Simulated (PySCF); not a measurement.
Isomers of C6H7O3P.

All values: PBE0/pcSseg-1 (PySCF) at GFN2-xTB geometries, gas phase, one conformer each.

Question: Rank by the highest IAO charge on any atom, highest value first.
A. `[CH2:1]=[CH:2][P@:3](=[O:4])([OH:5])[c:6]1[cH:7][cH:8][o:9][cH:10]1` with C1–C2–P3–O4 -4°, C2–P3–O5–H 130°, C2–P3–C6–C7 62°
B. `[CH3:1][O:2][C:3](=[O:4])[c:5]1[o:6][cH:7][c:8]([CH3:9])[p:10]1` with C1–O2–C3–O4 1°, O2–C3–C5–O6 180°
C. `[CH3:1][O:2][C:3](=[O:4])[c:5]1[cH:6][o:7][c:8]([CH3:9])[p:10]1` with C1–O2–C3–O4 -1°, O2–C3–C5–C6 180°

Answer: A (+1.718 e), C (+0.518 e), B (+0.500 e).

Question: Rank by dipole moment, highest first.
A. `[CH3:1][O:2][C:3](=[O:4])[c:5]1[cH:6][p:7][c:8]([CH3:9])[o:10]1` with C1–O2–C3–O4 1°, O2–C3–C5–C6 179°
B. `[CH3:1][O:2][C:3](=[O:4])[c:5]1[p:6][cH:7][o:8][c:9]1[CH3:10]` with C1–O2–C3–O4 0°, O2–C3–C5–P6 0°
C. `[CH3:1][O:2][C:3](=[O:4])[c:5]1[o:6][cH:7][p:8][c:9]1[CH3:10]` with C1–O2–C3–O4 0°, O2–C3–C5–O6 0°
D. `[CH3:1][O:2][C:3](=[O:4])[c:5]1[cH:6][o:7][c:8]([CH3:9])[p:10]1` with C1–O2–C3–O4 -1°, O2–C3–C5–C6 180°
E. `[CH2:1]=[CH:2][P@:3](=[O:4])([OH:5])[c:6]1[cH:7][cH:8][o:9][cH:10]1` with C1–C2–P3–O4 -4°, C2–P3–O5–H 130°, C2–P3–C6–C7 62°

Answer: A (2.70 D), E (2.55 D), D (1.69 D), C (1.41 D), B (0.38 D).

Question: Rank by the lowest IAO charge on any atom, lowest value first.
A. `[CH3:1][O:2][C:3](=[O:4])[c:5]1[o:6][cH:7][p:8][c:9]1[CH3:10]` with C1–O2–C3–O4 0°, O2–C3–C5–O6 0°
B. `[CH2:1]=[CH:2][P@:3](=[O:4])([OH:5])[c:6]1[cH:7][cH:8][o:9][cH:10]1` with C1–C2–P3–O4 -4°, C2–P3–O5–H 130°, C2–P3–C6–C7 62°
C. `[CH3:1][O:2][C:3](=[O:4])[c:5]1[o:6][cH:7][c:8]([CH3:9])[p:10]1` with C1–O2–C3–O4 1°, O2–C3–C5–O6 180°

Answer: B (-0.919 e), A (-0.473 e), C (-0.455 e).

All values together:

```csv
SMILES,μ (D),HOMO (eV),LUMO (eV),lowest IAO charge (e),highest IAO charge (e),lowest Hirshfeld charge (e),highest Hirshfeld charge (e)
COC(=O)c1coc(C)p1,1.69,-6.79,-1.14,-0.474 (O),+0.518 (C),-0.264 (O),+0.195 (C)
COC(=O)c1occ(C)p1,2.44,-7.17,-2.00,-0.455 (O),+0.500 (C),-0.261 (O),+0.180 (C)
C=C[P@](=O)(O)c1ccoc1,2.55,-7.12,-0.87,-0.919 (O),+1.718 (P),-0.397 (O),+0.468 (P)
COC(=O)c1pcoc1C,0.38,-6.93,-1.12,-0.481 (O),+0.513 (C),-0.256 (O),+0.194 (C)
COC(=O)c1cpc(C)o1,2.70,-6.90,-1.46,-0.470 (O),+0.502 (C),-0.257 (O),+0.193 (C)
COC(=O)c1ocpc1C,1.41,-7.17,-1.51,-0.473 (O),+0.499 (C),-0.243 (O),+0.195 (C)
```

Conformers: `[CH3:1][O:2][C:3](=[O:4])[c:5]1[cH:6][o:7][c:8]([CH3:9])[p:10]1` with C1–O2–C3–O4 -1°, O2–C3–C5–C6 180°; `[CH3:1][O:2][C:3](=[O:4])[c:5]1[o:6][cH:7][c:8]([CH3:9])[p:10]1` with C1–O2–C3–O4 1°, O2–C3–C5–O6 180°; `[CH2:1]=[CH:2][P@:3](=[O:4])([OH:5])[c:6]1[cH:7][cH:8][o:9][cH:10]1` with C1–C2–P3–O4 -4°, C2–P3–O5–H 130°, C2–P3–C6–C7 62°; `[CH3:1][O:2][C:3](=[O:4])[c:5]1[p:6][cH:7][o:8][c:9]1[CH3:10]` with C1–O2–C3–O4 0°, O2–C3–C5–P6 0°; `[CH3:1][O:2][C:3](=[O:4])[c:5]1[cH:6][p:7][c:8]([CH3:9])[o:10]1` with C1–O2–C3–O4 1°, O2–C3–C5–C6 179°; `[CH3:1][O:2][C:3](=[O:4])[c:5]1[o:6][cH:7][p:8][c:9]1[CH3:10]` with C1–O2–C3–O4 0°, O2–C3–C5–O6 0°.

Time and hardware: 6 timed runs behind this (PBE0/pcSseg-1 NMR shielding; inputs of 17 atoms) needed 35 to 96 s of wall time each (median 43 s), on one thread of various AMD EPYC, Arm Neoverse and Intel Xeon processors (where recorded). Some hosts were shared with other jobs.
